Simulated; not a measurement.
Reactions of CH7BFPSi (`BP[SiH](C)F`).

Computed with an electronic-structure code on PBE0-D4/def2-TZVP structures; ΔE is electronic, products minus reactants. CCSD(T)/CBS adds triple-zeta CCSD(T) − MP2 to the extrapolated MP2 energy (def2 sets, frozen cores). This one scheme is used for every species. Functionals use def2-TZVPP. For Se outer-core shells are correlated without core-valence functions, which leaves a few kJ/mol of doubt a bond. Scalar relativity is left out up to krypton. Each species was taken in one conformer, which may not be the lowest.

| reaction | CCSD(T)/CBS(def2) (kcal/mol) |
| --- | --- |
| `BP[SiH](C)F` + `C=C(C)O` → `B/C=C(\C)O` + `C[SiH](F)P` | ? |
| `BP[SiH](C)F` + `O[SiH](O)F` → `BO[SiH](O)F` + `C[SiH](F)P` | -20.1 |
| `BP[SiH](C)F` + `CO[SiH2]N` → `BN[SiH2]OC` + `C[SiH](F)P` | ? |
| `BP[SiH](C)F` + `[SiH3][SiH2]N[SiH2]Cl` → `BN([SiH2][SiH3])[SiH2]Cl` + `C[SiH](F)P` | -18.5 |
| `BP[SiH](C)F` + `[SiH3][SiH2][SeH]` → `B[Se][SiH2][SiH3]` + `C[SiH](F)P` | -10.9 |
| `BP[SiH](C)F` + `N#CB(F)Cl` → `BPB(F)Cl` + `C[SiH](F)C#N` | -2.4 |

Question: Fill in the missing values. (Estimate.)

Answer: Computed: `BP[SiH](C)F` + `C=C(C)O` → `B/C=C(\C)O` + `C[SiH](F)P`: +0.7 kcal/mol; `BP[SiH](C)F` + `CO[SiH2]N` → `BN[SiH2]OC` + `C[SiH](F)P`: -20.9 kcal/mol.

Largest T1 diagnostic: 0.015, for `BPB(F)Cl`.

Wall times of runs on species here: PBE0-D4/def2-TZVP vibrational analysis (11 runs), 48 s to 6.3 min each. They ran on 2 to 4 threads of various AMD EPYC, Arm Neoverse and Intel Xeon processors (where recorded). Some shared hosts; development build.
